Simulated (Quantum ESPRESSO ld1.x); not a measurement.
Am LXXXVII, 9 electrons, occupied as [He] 2s2 2p5. Calculated with ld1.x of Quantum ESPRESSO 7.5: scalar-relativistic Kohn-Sham, LDA (Slater exchange, VWN5 correlation), spin-polarised, spherical densities, point nucleus; open shells are filled with parallel spins first.

Unscreened Slater integrals over Kohn-Sham orbitals (cm^-1). They are taken over the spin-up orbitals.

\begin{tabular}{lr}
integral & value \\ \hline
F0(2p,2p) & 3988600 \\
F2(2p,2p) & 1874600 \\
F0(2p,2s) & 3811000 \\
G1(2p,2s) & 2223000 \\
F0(2p,1s) & 5468400 \\
G1(2p,1s) & 1030000 \\
F0(2s,2s) & 3711100 \\
F0(2s,1s) & 5327600 \\
G0(2s,1s) & 587610 \\
F0(1s,1s) & 1.6292e+07 \\
\end{tabular}

Derived for the open shells (J is the average intra-shell exchange parameter used in DFT+U). 2p: J = F2/5 = 374900 cm^-1.

Cost: the run behind this took 0.67 s of wall time on one thread (processor not recorded).
